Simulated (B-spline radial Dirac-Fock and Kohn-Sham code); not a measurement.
## Binding energies of Ac⁶¹⁺ at several levels of theory

System: the Ac⁶¹⁺ ion in the configuration [Ar] 3d10.

The density-functional columns are spherical, spin-unpolarised Dirac-Kohn-Sham results without Breit or QED terms: −ε is minus the orbital energy of the initial state and ΔSCF the difference of two total energies. The reference in the last column comes from Dirac-Fock (average of configuration) total-energy differences with a finite nucleus, the Breit interaction including its frequency dependence, and self-energy and vacuum-polarisation corrections. All numbers are from a B-spline atomic structure program, in eV; a selection of levels is shown. The Kohn-Sham columns are given as differences from the reference. For the 1s level of heavy atoms much of the gap between ΔSCF and the reference is the Breit and QED part, -652.7 eV here; for other levels the error of the functional can be larger.

```
     level  LDA −ε − DF  LDA ΔSCF − DF  Dirac-Fock
    K (1s)       -124.2         +650.5    110617.2
   L1 (2s)       -213.1          -32.0     23608.4
L2 (2p1/2)       -145.0          +80.1     22861.3
L3 (2p3/2)       -179.2           +7.1     19628.5
   M1 (3s)       -124.1          -48.3      8533.5
M2 (3p1/2)        -99.9          -19.3      8208.1
M3 (3p3/2)       -100.2          -27.4      7424.5
M4 (3d3/2)        -76.4           +7.7      6929.0
M5 (3d5/2)        -79.6           +1.9      6766.8
```

For the outermost level NIST gives 6767 ± 12 eV (theoretical); the differences from it are LDA −ε -79.73, LDA ΔSCF +1.74, Dirac-Fock -0.15 eV.

Values without a named source are computed, but for edge energies of neutral atoms, which are taken from tables.
